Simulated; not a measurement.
Reactions of CH6B3F (`BCB(B)F`).

Program: an electronic-structure code. Geometries: PBE0-D4/def2-TZVP. ΔE: electronic, gas phase. CBS: MP2 limit from def2 TZ/QZ plus the TZ coupled-cluster correction, frozen cores. This one scheme is used for every species. For As, Ge outer-core shells are correlated without core-valence functions, which leaves a few kJ/mol of doubt a bond. Scalar relativity is left out up to krypton. Each species was taken in one conformer, which may not be the lowest.

Task: Order these by ΔE at CCSD(T)/CBS, lowest first. (An estimate is asked.)
A. `BCB(B)F` + `CO[SiH2]S[SiH3]` → `BB(F)OC` + `BC[SiH2]S[SiH3]`
B. `BCB(B)F` + `C=CNC` → `BN(C)C=C` + `BB(C)F`
C. `BCB(B)F` + `OCO` → `BOCO` + `BCBF`
D. `BCB(B)F` + `[SiH3][O][AlH][SiH3]` → `[BH2][Al]([SiH3])[O][SiH3]` + `BCBF`
E. `BCB(B)F` + `C[CH2][GeH2][SiH3]` → `BCB(C)F` + `B[CH2][GeH2][SiH3]`
F. `BCB(B)F` + `C[Si](N)(O)F` → `BN[Si](C)(O)F` + `BB(C)F`
G. `BCB(B)F` + ethanol → `BOCC` + `BCBF`
H. `BCB(B)F` + `OC[AsH2]` → `B[AsH]CO` + `BB(C)F`

Result: G (-178.0 kJ/mol), C (-165.2 kJ/mol), B (-147.3 kJ/mol), F (-121.1 kJ/mol), E (-111.8 kJ/mol), A (-41.5 kJ/mol), H (-12.5 kJ/mol), D (+3.3 kJ/mol).

Largest T1 diagnostic: 0.013, for `BOCO`.

Wall times of runs on species here: PBE0-D4/def2-TZVP vibrational analysis (13 runs), 63 s to 3.7 min each. They ran on 2 to 4 threads of various AMD EPYC, Arm Neoverse and Intel Xeon processors (where recorded). Some shared hosts; development build.
